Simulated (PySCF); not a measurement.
Species: C₆H₁₀NP.
SMILES: `CCn1cpc(C)c1`

Vertical excitations from PySCF (density fitting, frozen core in the response, grid level 2 and gas phase unless stated; continuum runs use non-equilibrium linear response for the excitations) on a GFN2-xTB geometry. Reference run:

```json
{"settings": "wB97X-D/def2-SVPD, full TDDFT, 8 singlets", "S1, eV (f)": "5.48 (0.128)", "S2, eV (f)": "5.60 (0.024)", "S3, eV (f)": "6.13 (0.002)", "S4, eV (f)": "6.17 (0.015)", "S5, eV (f)": "6.40 (0.146)", "S6, eV (f)": "6.51 (0.019)", "T1, eV (Tamm–Dancoff)": "3.65", "mean α (au)": "101.8"}
```

Q: What do these settings give: (1) KT2/def2-SVPD, IEF-PCM dimethylsulfoxide, TDA, 1 singlet; (2) HF/def2-SVPD, damping 0.1 at the start, DIIS from the seventh cycle, TDHF, 3 singlets?

A: 
| settings | S1, eV (f) | S2, eV (f) | S3, eV (f) | S4, eV (f) | S5, eV (f) | S6, eV (f) | T1, eV (Tamm–Dancoff) | mean α (au) |
| --- | --- | --- | --- | --- | --- | --- | --- | --- |
| KT2/def2-SVPD, IEF-PCM dimethylsulfoxide, TDA, 1 singlet | 5.09 (0.032) | – | – | – | – | – | 3.69 | 154.8 |
| HF/def2-SVPD, damping 0.1 at the start, DIIS from the seventh cycle, TDHF, 3 singlets | 5.39 (0.127) | 6.16 (0.021) | 6.19 (0.015) | – | – | – | – | 98.4 |

(1) S1 moves by -0.39 eV; functional, environment and response scheme change together, so the shift can't be laid on one. (2) S1 moves by -0.09 eV (HF has 100 % exact exchange, wB97X-D range-separated exact exchange). States are counted by energy in each run and needn't keep their character from row to row.

KT2 was designed for NMR shieldings or shifts; total energies of different functionals aren't comparable.

Q: Give the leading configurations of S1 (H = HOMO, L = LUMO) and the HOMO–LUMO gap of each run.

A: 
```
                                                                             settings          S1 configurations (weight)  S1 (eV)  orbital gap (eV)  S1 − gap (eV)
                                            wB97X-D/def2-SVPD, full TDDFT, 8 singlets                            H→L 0.89     5.48              9.49          -4.01
                             KT2/def2-SVPD, IEF-PCM dimethylsulfoxide, TDA, 1 singlet              H−1→L 0.75, H→L+1 0.14     5.09              4.31          +0.78
HF/def2-SVPD, damping 0.1 at the start, DIIS from the seventh cycle, TDHF, 3 singlets  H→L+3 0.30, H→L+1 0.27, H→L+2 0.20     5.39             10.50          -5.11
```

The structure is a single GFN2-xTB conformer; no vibrational corrections.

Conformer computed: `[CH3:1][CH2:2][n:3]1[cH:4][p:5][c:6]([CH3:7])[cH:8]1`: C1–C2–N3–C4 -87°.

wB97X-D is run here without its empirical dispersion term; that term would change no orbital, density or response property at a fixed geometry.

Run times: 3 timed runs behind this (inputs of 18 atoms) took 12 to 49 s of wall time each, on one thread of Arm Neoverse V2 or Intel Xeon Platinum 8559C. Among them: TDDFT HF/def2-SVPD, 12 s; TDDFT wB97X-D/def2-SVPD, 49 s. This isn't a like-for-like benchmark. The hosts were shared with other jobs.
